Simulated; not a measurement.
Results of a calculation; reference values are marked as such.
Species: Mc. Configuration: [Rn] 5f14 6d10 7s2 7p2 7d1 (a chosen configuration; the ground configuration is not known). Level of theory: scalar-relativistic Kohn-Sham, SCAN, spin-polarised, spherical densities, finite nucleus; open shells are filled with parallel spins first (spin-orbit coupling, left out, can overturn this in heavy ions); meta-GGA in the generalised Kohn-Sham scheme; Fermi nuclear charge, rms radius 6.1 fm (estimated from 0.836 A^(1/3) + 0.57 fm) (a radial shooting solver on a logarithmic mesh with Libxc functionals).

Normalised radial functions P(r) = r R(r), r in bohr:

```
   r/bohr * 6p up, o 6d down, + 6d up (the largest magnitude, 1.18, reaches the edge; | marks zero, & curves that meet)
 0.001256                             &
 0.001785                             &
 0.002538                             &*
 0.003609                             &*
 0.005132                             & *
 0.007298                             &  *
  0.01038                             &   *
  0.01475                             |&   *
  0.02098                             |&    *
  0.02983                             |  & *
  0.04242                             *    &
  0.06031                        *    |     &
  0.08576                     *       |   &
   0.1219                            &*
   0.1734                      &      |         *
   0.2465                        &    |    *
   0.3506                 *           |      &
   0.4985                   *         |          &
   0.7088                          &  |             *
    1.008          &                  |                          *
    1.433        &                    |                *
    2.038                &            |    *
    2.897                        +o   |*
     4.12                            &*
    5.858                             &
    8.329                             &
    11.84                             &
    16.84                             &
    23.95                             &
```

6p up: eigenvalue -89.805 eV, 4 radial nodes at r = 0.0436, 0.123, 0.275, 0.585 bohr, <r> = 1.08 bohr, 90 % of the charge inside 1.53 bohr. 6d down: eigenvalue -25.919 eV, 3 radial nodes at r = 0.114, 0.289, 0.669 bohr, <r> = 1.45 bohr, 90 % of the charge inside 2.14 bohr. 6d up: eigenvalue -25.811 eV, 3 radial nodes at r = 0.114, 0.289, 0.669 bohr, <r> = 1.47 bohr, 90 % of the charge inside 2.17 bohr.

Timing: the calculation behind this needed 0.39 s of wall time on one thread (processor not recorded).
